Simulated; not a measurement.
The numbers below are computed, except where a source is named.
Bi LXIII, 21 electrons, occupied as [Ar] 3d3.

Code: a radial shooting solver on a logarithmic mesh with Libxc functionals. Model: scalar-relativistic Kohn-Sham, revPBE, spin-polarised, spherical densities, finite nucleus; open shells are filled with parallel spins first (spin-orbit coupling, left out, can overturn this in heavy ions); Fermi nuclear charge, rms radius 5.5211 fm.

Energy parts (eV):
part                       energy
total                  -477163.28
kinetic                 553381.95
electron-nucleus      -1081507.76
Hartree                  57121.95
exchange-correlation     -6159.42

Orbitals (lengths in bohr, moments of r in powers of bohr; r(90%) holds 90 % of the orbital's charge):
orbital  occ.  eigenvalue (eV)  r(90%)
1s up       1        -95210.93  0.0290
1s down     1        -95210.76  0.0290
2s up       1        -20773.30   0.103
2s down     1        -20755.00   0.103
2p up       3        -18440.63  0.0979
2p down     3        -18425.75  0.0978
3s up       1        -7929.876   0.238
3s down     1        -7908.572   0.238
3p up       3        -7252.344   0.242
3p down     3        -7230.970   0.242
3d up       3        -6674.607   0.222
3d down     0        -6646.844   0.222
4s up       0        -4103.105   0.439
4s down     0        -4095.621   0.439
4p up       0        -3834.506   0.451
4p down     0        -3827.087   0.452
4d up       0        -3599.110   0.444
4d down     0        -3590.678   0.445
4f up       0        -3431.571   0.396
4f down     0        -3421.135   0.398

The highest occupied level is 3d up at -6674.6 eV. Spin moment in Bohr magnetons: 3.

Cost: the run behind this took 0.13 s of wall time on one thread (processor not recorded).
